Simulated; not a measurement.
Input (B3LYP-D3(BJ)/def2-TZVP):

Input:
```yaml
crystal:
  periodic: [false, false, false]
  atoms:
    - {symbol: Si, position_ang: [-0.01832475, -0.03012458, 0.66116847]}
    - {symbol: F, position_ang: [1.05312882, -0.75414078, -0.33066306]}
    - {symbol: F, position_ang: [-1.09401169, 0.70457907, -0.31799599]}
basis:
  gaussian:
    orbitals: def2-TZVP
hamiltonian:
  xc: b3lyp
  dispersion: d3bj
magnetization: {spin_polarized: true, initial_magnetization: 2}
relax: {f_tol: 0.002, max_steps: 150}
```

End of the output:

```
reference -13313.99361440 eV, -489.2802407802 hartree; 17, 15 occupied and 82, 84 virtual orbitals, 573 factors
relax step   3: F+E_penalty+E_count = -13314.04609840 eV  Δ(F+E_penalty+E_count) = -2.701e-2 eV  max|allowed force component| = 1.179e-2 eV/Å  Δτ_max = 0.0491 Å  (30 SCF iters, accepted)
these checks for a lower state are left out or cut short: starts, cluster_reference, orbital_swaps, neighbouring_geometries, increment
integrals: 0.02 GiB planned
573 factors; their error is unknown
mean field: 0.31 GiB planned
mean field -13313.99346543 eV, -489.2802353057 hartree, gradient 8.4e-6 eV, S^2 2.001550; 0 other end points of the search recorded, 0 dependent functions left out
the calculation of the forces begins
reference -13313.99364290 eV, -489.2802418276 hartree; 17, 15 occupied and 82, 84 virtual orbitals, 573 factors
relax step   4: F+E_penalty+E_count = -13314.04611530 eV  Δ(F+E_penalty+E_count) = -1.689e-5 eV  max|allowed force component| = 8.978e-3 eV/Å  Δτ_max = 0.0017 Å  (24 SCF iters, accepted)
these checks for a lower state are left out or cut short: starts, cluster_reference, orbital_swaps, neighbouring_geometries, increment
integrals: 0.02 GiB planned
573 factors; their error is unknown
mean field: 0.31 GiB planned
mean field -13313.99346611 eV, -489.2802353306 hartree, gradient 1.6e-5 eV, S^2 2.001549; 0 other end points of the search recorded, 0 dependent functions left out
the calculation of the forces begins
reference -13313.99364358 eV, -489.2802418524 hartree; 17, 15 occupied and 82, 84 virtual orbitals, 573 factors
relax step   5: F+E_penalty+E_count = -13314.04611726 eV  Δ(F+E_penalty+E_count) = -1.964e-6 eV  max|allowed force component| = 2.461e-4 eV/Å  Δτ_max = 0.0002 Å  (21 SCF iters, accepted)
integrals: 0.02 GiB planned
573 factors; their error is unknown
mean field: 0.31 GiB planned
mean field evaluation 64: about -13313.9935 eV, gradient 1.6e-5 eV
mean field -13313.99346611 eV, -489.2802353306 hartree, gradient 1.6e-5 eV, S^2 2.001549; 1 other end points of the search recorded, 0 dependent functions left out
the calculation of the forces begins
reference -13313.99364358 eV, -489.2802418524 hartree; 17, 15 occupied and 82, 84 virtual orbitals, 573 factors
Total energy: -13314.04629473 eV, -489.2821767465 hartree
Atom 0 at    -0.018459    -0.029743     0.587945 Å, force     0.000007    -0.000004    -0.000246 eV/Å
Atom 1 at     1.092952    -0.781341    -0.294276 Å, force    -0.000091     0.000061     0.000127 eV/Å
Atom 2 at    -1.133701     0.731398    -0.281160 Å, force     0.000083    -0.000057     0.000120 eV/Å
Dipole moment:     0.000616    -0.001535     0.281786 e Å
```

This is an excited triplet: at this geometry the singlet lies 3.07 eV lower at RI-MP2/CBS(aug-cc-pV(T+d)Z,aug-cc-pV(Q+d)Z)+[CCSD(T)-MP2]/aug-cc-pV(T+d)Z.
